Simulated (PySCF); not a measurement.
**Heavy-atom effects in [RuCp(CO)2(CNH)]+ (SMILES [NH+]#[C-]->[Ru+2]1234(<-[C-]#[O+])(<-[C-]#[O+])<-[cH]5[cH]->1[cH]->2[cH-]->3[cH]->45)**

Bonds: Ru1-C2, Ru1-C3, Ru1-C4, Ru1-C5, Ru1-C6, Ru1-C12, Ru1-C14, Ru1-C16, C2-C3, C2-C6, C3-C4, C4-C5, C5-C6, C12-O13, C14-O15, C16-N17. C2 carries H7; C3 carries H8; C4 carries H9; C5 carries H10; C6 carries H11; N17 carries H18.

Total charge +1.

Level of theory for the GIAO shieldings: PBE0/pcSseg-1 (x2c-TZVPall-2c with s functions decontracted on Ru), no solvent, Gaussian nuclear model, PBE0-D3(BJ)/def2-SVP geometry (PySCF 2.14.0).

Equivalent atoms are averaged.

Isotropic shieldings, scalar-relativistic X2C:
| atoms | σ (ppm) |
| --- | --- |
| Ru1 | 515 |
| O13/O15 | -105.3 |
| N17 | 74.5 |
| C2/C3/C4/C5/C6 | 89.6 |
| C12/C14 | -31.9 |
| C16 | 14.4 |
| H7/H8/H9/H10/H11 | 25.61 |
| H18 | 26.28 |

(1) What does spin–orbit coupling add to each value?

(2) How much does spin–orbit coupling lower the total energy, and what happens to the HOMO–LUMO gap?

## Answers

(1) 
```json
{"atoms": "Ru1", "place against the nearest atom past Zn": "itself", "spin change": "+548", "σ, full (ppm)": "1063"}
{"atoms": "O13/O15", "place against the nearest atom past Zn": "2 bonds away", "spin change": "+1.7", "σ, full (ppm)": "-103.7"}
{"atoms": "N17", "place against the nearest atom past Zn": "2 bonds away", "spin change": "+0.4", "σ, full (ppm)": "74.9"}
{"atoms": "C2/C3/C4/C5/C6", "place against the nearest atom past Zn": "bonded", "spin change": "+1.1", "σ, full (ppm)": "90.6"}
{"atoms": "C12/C14", "place against the nearest atom past Zn": "bonded", "spin change": "+15.2", "σ, full (ppm)": "-16.7"}
{"atoms": "C16", "place against the nearest atom past Zn": "bonded", "spin change": "+17.5", "σ, full (ppm)": "31.9"}
{"atoms": "H7/H8/H9/H10/H11", "place against the nearest atom past Zn": "2 bonds away", "spin change": "-0.17", "σ, full (ppm)": "25.44"}
{"atoms": "H18", "place against the nearest atom past Zn": "3 bonds away", "spin change": "+0.05", "σ, full (ppm)": "26.33"}
```

Spin change: spin–orbit X2C less spin-free X2C; at a heavy nucleus it also holds the spin-dependent field terms, which shield all compounds of the element alike (a few ppm at F already). Among H and C the largest spin change is at C16 (bonded): shielded by 17.5 ppm, so its chemical shift falls against a spin-free estimate.

(2) With screened-nuclear spin–orbit coupling the energy falls by 9.7 eV, nearly all of it in the cores of the heavy atoms; the gap goes from 6.58 to 6.54 eV.

Run times: of two timed runs behind this (inputs of 18 atoms), the shorter took 3.6 min of wall time and the longer 13 min, on one thread of Arm Neoverse V2. The hosts were shared with other jobs, which can slow a run.
